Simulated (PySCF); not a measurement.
Excitations are Tamm–Dancoff values on a coarser integration grid. The basis has no diffuse functions, so Rydberg states are missing or too high.

C$_{2}$H$_{5}$NSi (charge 0, multiplicity 1)

All values below come from PBE-D3(BJ)/def2-TZVP // B3LYP-D3(BJ)/def2-TZVP (PySCF 2.14.0). In this run the bonds changed from the drawn structure N[C@@H]1C=[SiH]1.

```yaml
HOMO: -4.62 eV
dipole_moment: 5.36 D
LUMO: -2.53 eV
HOMO–LUMO gap: 2.08 eV
S1 excitation (TDA): 2.54 eV
S1 oscillator strength: 0.015
brightest of the four lowest singlets (TDA): 4.66 eV
T1 excitation (TDA): 1.56 eV
S1–T1 gap (TDA): 0.99 eV
vertical ionisation energy (Delta-SCF): 7.60 eV
total_energy: -423.1431 Ha
cost: roughly 2.0 core-minutes
```

Bond lengths (Å): N1–C2 1.349, N1–H5 1.003, N1–H6 1.006, C2–C3 1.364, C2–H7 1.087, C3–Si4 1.835, C3–H8 1.089, Si4–H9 1.528. Bond angles (°): C2–N1–H5 121.4, C2–N1–H6 120.7, H5–N1–H6 117.9, N1–C2–C3 127.0, N1–C2–H7 113.7, C3–C2–H7 119.3, C2–C3–Si4 117.9, C2–C3–H8 117.0, Si4–C3–H8 125.1, C3–Si4–H9 96.2.
